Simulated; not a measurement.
The gradient vanishes at this geometry of [C4H5Si]+ (point group C2v).

```xyz
10

C     -0.2915    -1.1594    -0.0893
C      1.0251    -0.9394    -0.2272
Si     1.1332     0.8604    -0.0478
C     -0.6175     1.2485     0.2121
C     -1.1887     0.0356     0.1517
H     -0.7417    -2.1466    -0.1416
H      1.7713    -1.7005    -0.4020
H      2.3068     1.7520    -0.1009
H     -1.1409     2.1785     0.3781
H     -2.2562    -0.1293     0.2668
```
Charge +1, spin multiplicity 1.

Problem. Minimum or saddle, according to PBE0/def2-TZVP, restricted?

Solution. Minimum. Harmonic wavenumbers (cm⁻¹): 197, 303, 494, 552, 587, 690 (the lowest ones).
